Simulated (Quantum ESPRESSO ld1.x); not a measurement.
Q: These are the eigenvalues of the occupied orbitals of an atom or ion with whole-number occupations (eV). Method: Dirac Kohn-Sham, exchange-only B88, spin-unpolarised, spherical densities, point nucleus; computed with ld1.x of Quantum ESPRESSO 7.5.

orbital  eigenvalue
1s1/2       -112815
2s1/2      -20989.7
2p1/2      -20228.3
2p3/2      -16599.8
3s1/2      -5285.43
3p1/2      -4940.58
3p3/2      -4106.97
3d3/2      -3560.60
3d5/2      -3390.59
4s1/2      -1344.31
4p1/2      -1189.70
4p3/2      -973.603
4d3/2      -727.268
4d5/2      -687.436
4f5/2      -363.982
4f7/2      -353.716
5s1/2      -304.440
5p1/2      -245.089
5p3/2      -194.774
5d3/2      -108.220
5d5/2      -100.815
6s1/2      -56.8871
6p1/2      -39.9743
6p3/2      -31.7967
5f5/2      -13.9449
6d3/2      -13.3976

Which element is it, and in what charge state? The configuration may be excited. Open shells, if any, fill j = l - 1/2 first.

A: Z = 91, protactinium, charge +2: Pa2+ in [Rn] 5f2 6d1. The list shows which subshells hold electrons but not how many an open one holds; the 1s level, -4145.9 hartree, gives Z - s = 91.1 by -(Z - s)^2/2, which with screening and relativity narrows Z to a few neighbours, and the depths of the outer levels then fix element, charge and occupations together.

Time and hardware: the calculation behind this took 1.1 s on one thread (processor not recorded).
